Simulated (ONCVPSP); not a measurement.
## Pseudopotential generation for Fm: ONCV, PBE, scalar-relativistic.

```
Element                 : fermium
Generator               : ONCVPSP 4.0.1
Type                    : optimised norm-conserving Vanderbilt (ONCV)
Functional              : PBE
Relativity              : scalar-relativistic
Frozen core             : [Xe] 4f14 5d10
Valence charge          : 22
Reference configuration : 5f12 6s2 6p6 7s2
Partial waves           : 6s+7s: rc 2.25 bohr, ncon 4, nbas 8, qcut 4.2 1/bohr, 2 projectors; 6p: rc 1.60 bohr, ncon 4, nbas 9, qcut 5.7 1/bohr, 1 projector; d scattering state at 0.42 Ha: rc 2.35 bohr, ncon 4, nbas 8, qcut 3.5 1/bohr, 3 projectors, debl 2.7 Ha; 5f: rc 1.40 bohr, ncon 3, nbas 8, qcut 13.6 1/bohr, 2 projectors, debl 0.3 Ha
Local potential         : polynomial inside 0.90 bohr (lpopt 5, dvloc0 1 Ha)
Core correction         : Teter function fitted to the true core (icmod 2), fcfact 0.45
```

In the d channel the program set the typed energies aside and used 0.050, 2.750, 5.450 Ha.

**Question.** Does the generator finish with these settings?

**Answer.** Yes, a potential is produced and its reference levels are reproduced.

**Question.** Estimate the cutoffs (Ha) at which the residual kinetic energy of the hardest occupied pseudo-wave falls to 1 and 0.1 mHa per electron.

**Answer.** 65 Ha and 92 Ha.

**Question.** Does the potential have ghost states?

**Answer.** Ghosts flagged at negative energy: s at -363.5 eV, p at -275.0 eV, f at -212.5 eV; GHOST(+) flagged for d at 124.6 eV. A true bound ghost makes a file unfit for plane-wave use.

Its largest configuration-test error is -14 meV (5f12 6s2 6p6 7s0). 1 of 4 tests not solved or not reliable.

Time and hardware: the ONCVPSP run behind this took 4.5 s (wall time) on one thread (processor not recorded).
